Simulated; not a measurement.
# Reading a saddle point

A first-order saddle point of CH6O3Si, closed shell, PBE0-D4/def2-TZVP, with one imaginary mode of 1478i cm⁻¹:

```
11
angstrom
Si -0.6132 -0.3279 1.1066
O 0.8976 -0.3589 0.0356
C 1.2418 0.6238 -0.9412
H 1.0127 -0.1341 1.2681
O -1.4767 0.9554 0.5431
O -1.5399 -1.6125 0.6310
H 0.7607 0.3601 -1.8842
H 0.9004 1.6160 -0.6362
H 2.3238 0.6234 -1.0759
H -2.2492 0.7310 0.0162
H -1.2580 -2.4763 0.9370
```

Computed with an electronic-structure code (basis: def2-TZVPP and def2-QZVPP); correlated methods freeze the cores. Extrapolation: Hartree–Fock as exp(−7.88 √X), correlation as X^−2.97.

Q: Which contacts change along the imaginary mode, and what lies on either side? (Judge from chemistry; the calculation decides.)

A: The calculation gives: The step is CH₆O₃Si ([CH3][O][SiH]([OH])[OH]) → SiH₂O₂ ([OH][Si][OH]) + CH₄O ([CH3][OH]), with the molecules in contact on both sides. Shortening one way: O2–H4; lengthening the same way: Si1–O2, Si1–H4.
| pair | one side (Å) | saddle (Å) | other side (Å) |
| --- | --- | --- | --- |
| O2–H4 | 2.54 | 1.26 | 0.96 |
| Si1–O2 | 1.64 | 1.85 | 2.26 |
| Si1–H4 | 1.48 | 1.65 | 2.69 |

Q: Which side is lower, and how far does the saddle lie above each? (To be estimated.)

A: The calculation gives: The side with Si1–O2, Si1–H4 short is lower by 2.352 eV; the saddle lies 3.491 eV above it and 1.138 eV above the other (CCSD(T) at an estimated basis limit (MP2 extrapolated from triple and quadruple zeta, plus CCSD(T) − MP2 in triple zeta); electronic energies).

T1 diagnostic: at most 0.015.

Losses and insertions of silylenes and their heavier kin drive the gas-phase chemistry of silicon and germanium vapour deposition.

Labels in which every atom is bracketed show which atoms are joined, not bond orders.

For scale, one of the runs: CCSD(T)/def2-TZVPP, 250 basis functions, launched by `dft run in.yaml --threads 8 --pin off --events-out ev --progress --plain --max-ram 19148MiB`. Hardware: 8 CPU threads of an Intel Xeon 6975P-C, shared host. Wall time 21 s; peak host memory 6.3 GiB.
